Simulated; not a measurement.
Input (RPA@PBE/def2-TZVPP):

Input:
```yaml
crystal:
  periodic: [false, false, false]
  atoms:
    - {symbol: Sb, position_ang: [0.00056999, -0.00031278, 0.03064668]}
    - {symbol: H, position_ang: [-1.03135561, -1.21343333, -0.51443031]}
    - {symbol: H, position_ang: [-0.55403034, 1.49938768, -0.49562120]}
    - {symbol: H, position_ang: [1.55631663, -0.27000276, -0.55292896]}
basis:
  gaussian:
    orbitals: def2-TZVPP
hamiltonian:
  xc: pbe
total_charge: 1
magnetization: {spin_polarized: true, initial_magnetization: 1}
correlation: {method: rpa, electrons: outside_noble_gas}
```

Output:

```
WARN dft: RAYON_NUM_THREADS=1 ignored (pool sized by the plan → 1); use --threads N
Functional definition: PBE
integrals: 0.05 GiB planned
680 factors; integrals over basis functions are off by at most 8.2e-4 eV
mean field: 0.23 GiB planned
mean field evaluation 1: about -6575.5247 eV, gradient 1.1e1 eV
mean field evaluation 2: about -6575.5157 eV, gradient 1.1e1 eV
mean field evaluation 4: about -6576.2725 eV, gradient 1.9e0 eV
mean field evaluation 8: about -6576.2847 eV, gradient 2.7e-2 eV
mean field evaluation 16: about -6576.2847 eV, gradient 8.9e-6 eV
mean field -6576.28465717 eV, -241.6740035853 hartree, gradient 8.9e-6 eV, S^2 0.751373; 0 other end points of the search recorded, 0 dependent functions left out
9 core orbitals not correlated
reference -6548.58699363 eV, -240.6561332241 hartree; 4, 3 occupied and 79, 80 virtual orbitals, 680 factors
Total energy: -6555.40598208 eV, -240.9067264277 hartree
```
